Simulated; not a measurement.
Reaction (ligand exchange at the Si–C bond): `O[SiH2][SiH2]CF` + `O[SiH3]` → `O[SiH2][SiH2]O[SiH3]` + `CF`

Gas-phase electronic energies from the program, PBE0-D4/def2-TZVP geometries. CCSD(T)/CBS is the MP2 limit (def2-TZVPP, def2-QZVPP) plus CCSD(T) − MP2 in def2-TZVPP, frozen cores. This one scheme is used for every species. DFT in def2-TZVPP. B3LYP here is the variant with VWN-RPA as its local correlation; programs differ in this. Each species was taken in one conformer, which may not be the lowest.

(1) Is it downhill or uphill in electronic energy at CCSD(T)/CBS, and by how much? (An estimate is asked.)

(2) What do these levels give: B3LYP-D4, ωB97X-V, B2PLYP, HF/def2-TZVPP, MP2/CBS(def2), CCSD/CBS(def2)? (Estimate.)

Largest T1 diagnostic among the species: 0.012.

Results:

(1) The calculation gave: Downhill: ΔE = -1.26 eV.

(2) The calculation gave: B3LYP-D4 -1.29, ωB97X-V -1.23, B2PLYP -1.26, HF/def2-TZVPP -1.43, MP2/CBS(def2) -1.29, CCSD/CBS(def2) -1.28 eV.

In def2-TZVPP, CCSD(T) changes the Hartree–Fock value by +0.18 eV (the triples alone add +0.02 eV) and MP2 changes it by +0.15 eV. From PBE to PBE0 (25 % exact exchange), in def2-TZVPP and without D4, ΔE moves by −0.08 eV.

Wall times of runs on species here (5 to 13 atoms): PBE0-D4/def2-TZVPP single point (4 runs), 0.55 to 4.9 s each; CCSD(T)/def2-TZVPP single point (4 runs), 1.5 s to 6 min each. They ran on 2 to 4 threads of Arm Neoverse V1 (where recorded). Some hosts were shared, and the program was a development build.
